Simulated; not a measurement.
Yb4+, configuration [Xe] 4f12. Method: scalar-relativistic Kohn-Sham, exchange-only B88, spin-polarised, spherical densities, finite nucleus; open shells are filled with parallel spins first (spin-orbit coupling, left out, can overturn this in heavy ions); Fermi nuclear charge, rms radius 5.3108 fm; computed with a radial shooting solver on a logarithmic mesh with Libxc functionals.

X-ray form factor f0, the Fourier transform of the density (f0(0) = 66):

sin(theta)/lambda (1/angstrom),f0 (electrons)
0.05,65.460
0.1,63.909
0.15,61.534
0.2,58.589
0.25,55.341
0.3,52.019
0.4,45.742
0.5,40.352
0.6,35.834
0.8,28.724
1,23.532
1.25,19.201
1.5,16.510
2,13.014

Timing: the calculation behind this took 0.31 s of wall time on one thread (processor not recorded).
